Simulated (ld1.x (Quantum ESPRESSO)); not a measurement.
# Scattering properties, PAW potential for molybdenum

```json
{
  "Element": "molybdenum",
  "Generator": "ld1.x (Quantum ESPRESSO) 7.5",
  "Type": "PAW",
  "Functional": "PBEsol",
  "Relativity": "scalar-relativistic",
  "Frozen core": "[Ar] 3d10 4s2",
  "Valence charge": "12",
  "Reference configuration": "4p6 4d5 5s0 5p0 (charge +1)",
  "Partial waves": "5s (bound, empty): rcut 2.30, rcutus 3.96 bohr; 5s channel at 0.3 Ry: rcut 2.30, rcutus 3.96 bohr; 4p (bound): rcut 2.30, rcutus 2.50 bohr; 5p (bound, empty): rcut 2.30, rcutus 2.50 bohr; 4d (bound): rcut 1.75, rcutus 2.30 bohr; 4d channel at -0.4 Ry: rcut 1.75, rcutus 2.30 bohr",
  "Local potential": "all-electron potential smoothed inside 2.70 bohr (lloc = -1)",
  "Core correction": "a·sin(br)/r model core inside 2.05 bohr",
  "Augmentation charge": "BESSEL, radius 1.75 bohr"
}
```

The phase is arctan(r·u′/u) with u = r·R(r), unwrapped; energies in Ry, scanned from -5 to 5 Ry. A pole is an energy at which the radial function vanishes at the test radius. The pseudo phase is shifted by a multiple of π to meet the all-electron one at the reference energy, and phase errors are pseudo minus all-electron; the curves can meet again beyond the range given. Levels narrower than the energy grid can be missing from the lists of poles.

```tsv
channel	radius (bohr)	reference energy (Ry)	poles, all-electron	poles, pseudo	unbroken range about the reference energy with phases within 0.05 rad	phase error 1 Ry above the reference energy (rad)
s	4.29	-0.72	-0.41, 2.44	-0.42, 0.80, 2.68	below 0.6	-0.000
p	4.29	-0.43	0.14, 3.13	0.14, 3.32	below 1.2	+0.003
d	4.29	-0.77	-0.72, 1.25, 4.46	-0.72, 1.25, 4.50	the whole range	-0.001
```

Phases in the p channel:

```
E (Ry)  all-electron  pseudo
 -5.00         1.460   1.460
 -4.74         1.456   1.456
 -4.48         1.453   1.453
 -4.22         1.448   1.448
 -3.96         1.444   1.444
 -3.70         1.438   1.438
 -3.44         1.432   1.432
 -3.18         1.427   1.427
 -2.92         1.418   1.418
 -2.66         1.409   1.409
 -2.40         1.397   1.397
 -2.14         1.383   1.383
 -1.88         1.364   1.364
 -1.62         1.337   1.338
 -1.36         1.298   1.298
 -1.10         1.231   1.231
 -0.84         1.078   1.078
 -0.58         0.456   0.456
 -0.32        -1.096  -1.096
 -0.06        -1.466  -1.465
  0.20        -1.594  -1.593
  0.46        -1.677  -1.675
  0.72        -1.761  -1.756
  0.98        -1.890  -1.876
  1.24        -2.213  -2.153
  1.50        -3.434  -3.188
  1.76        -4.274  -4.192
  2.02        -4.490  -4.454
  2.28        -4.584  -4.560
  2.54        -4.638  -4.619
  2.80        -4.675  -4.658
  3.06        -4.705  -4.688
  3.32        -4.731  -4.712
  3.58        -4.756  -4.734
  3.84        -4.783  -4.756
  4.10        -4.817  -4.779
  4.36        -4.863  -4.805
  4.62        -4.941  -4.839
  4.88        -5.123  -4.889
```

Time and hardware: the run behind this took 2.3 s of wall time on one thread (processor not recorded).
